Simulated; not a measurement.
A made-up structure of C$_{2}$H$_{5}$BSi, singlet:

```json
{"atom": "B1", "x (Å)": "-0.2994", "y (Å)": "2.1129", "z (Å)": "-1.1129"}
{"atom": "C2", "x (Å)": "-0.2729", "y (Å)": "0.9391", "z (Å)": "-0.2798"}
{"atom": "Si3", "x (Å)": "-0.5925", "y (Å)": "-0.1297", "z (Å)": "1.0032"}
{"atom": "C4", "x (Å)": "0.3034", "y (Å)": "-1.7893", "z (Å)": "0.8640"}
{"atom": "H5", "x (Å)": "0.3568", "y (Å)": "2.1138", "z (Å)": "-2.1204"}
{"atom": "H6", "x (Å)": "0.4047", "y (Å)": "0.1246", "z (Å)": "-0.2444"}
{"atom": "H7", "x (Å)": "1.3810", "y (Å)": "-1.6130", "z (Å)": "0.8503"}
{"atom": "H8", "x (Å)": "0.0225", "y (Å)": "-2.2738", "z (Å)": "-0.0731"}
{"atom": "H9", "x (Å)": "0.0521", "y (Å)": "-2.4390", "z (Å)": "1.7008"}
```

It is relaxed with PBE-D4/def2-SVP and then PBE0-D4/def2-TZVP. Atoms count as bonded within 1.22 times the sum of their covalent radii (H–H: 0.88 Å). The end point is not checked to be a true minimum.

Task: Does its bonding change? (A judgement: the text doesn't fix the answer.)

Result: By the calculation: Yes. Formed: B1–Si3; broken: Si3–H6.

Where it ends: The first stage lowers the energy by 3.07 eV in 22 steps. It ends as C₂H₅BSi ([CH3][Si]1[BH][CH]1):
B1  (-0.282, 1.500, -0.714)
C2  (0.719, 0.511, -1.199)
Si3  (-0.074, -0.134, 0.195)
C4  (0.052, -1.722, 1.166)
H5  (-0.766, 2.568, -0.895)
H6  (1.435, 0.461, -2.011)
H7  (1.076, -1.837, 1.531)
H8  (-0.169, -2.563, 0.504)
H9  (-0.636, -1.738, 2.011)
(Å)

Labels in which every atom is bracketed show which atoms are joined, not bond orders.

For scale, one of the runs: PBE0-D4/def2-TZVP relaxation, 160 basis functions, launched by `dft run in.yaml --threads 2 --pin off --events-out ev --progress --plain --max-ram 4352MiB`. Hardware: 2 CPU threads of an Arm Neoverse V2, shared host. Wall time about 24 s.
